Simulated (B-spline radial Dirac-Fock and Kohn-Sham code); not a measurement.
Bh 6s: cross section and angular parameters

System: the free bohrium atom, [Rn] 5f14 6d5 7s2 (predicted ground configuration); threshold 103.3 eV (orbital energy of the model). Level of theory: Dirac-Hartree-Slater photoionisation with a Latter tail; cross sections with all multipoles, angular parameters from the dipole term and its interference with E2; an atomic code on a B-spline grid.

For linearly polarised light dσ/dΩ = σ/(4π) [1 + β P₂(cos θ) + (δ + γ cos²θ) sin θ cos φ], with θ from the polarisation vector and φ the angle between the beam and the projection of the electron momentum on the plane normal to the polarisation.

```
hν (eV)  σ (kb)       β       γ
    116     268  -0.121   0.246
    150     131  -0.520   0.110
    266    39.2  -0.654  -0.067
    388    21.3  -0.302   0.027
    589    11.6   0.139   0.225
    628    10.6   0.208   0.262
    692    9.28   0.309   0.320
    800       ?       ?       ?
   1000    5.51   0.636   0.532
   1230    4.09   0.790   0.638
 1253.6    3.98   0.803   0.647
 1486.9    3.10   0.913   0.724
   2000    1.98   1.072   0.820
   2460    1.44   1.166   0.853
   2660    1.27   1.198   0.858
   2720    1.23   1.207   0.859
   3650   0.776   1.316   0.842
   4430   0.567   1.377   0.797
 5414.7   0.406   1.431   0.715
   6080   0.334   1.458   0.653
   8430   0.191   1.527   0.439
   8690   0.181   1.533   0.417
  10000   0.142   1.559   0.311
  10900   0.122   1.573   0.245
  11700   0.108   1.585   0.190
  13500  0.0835   1.606   0.081
  15000  0.0688   1.620   0.006
```

Question: Give the values at 800 eV.

Answer: σ = 7.57 kb, β = 0.448, γ = 0.406.

Values without a named source are computed, but for edge energies of neutral atoms, which are taken from tables.
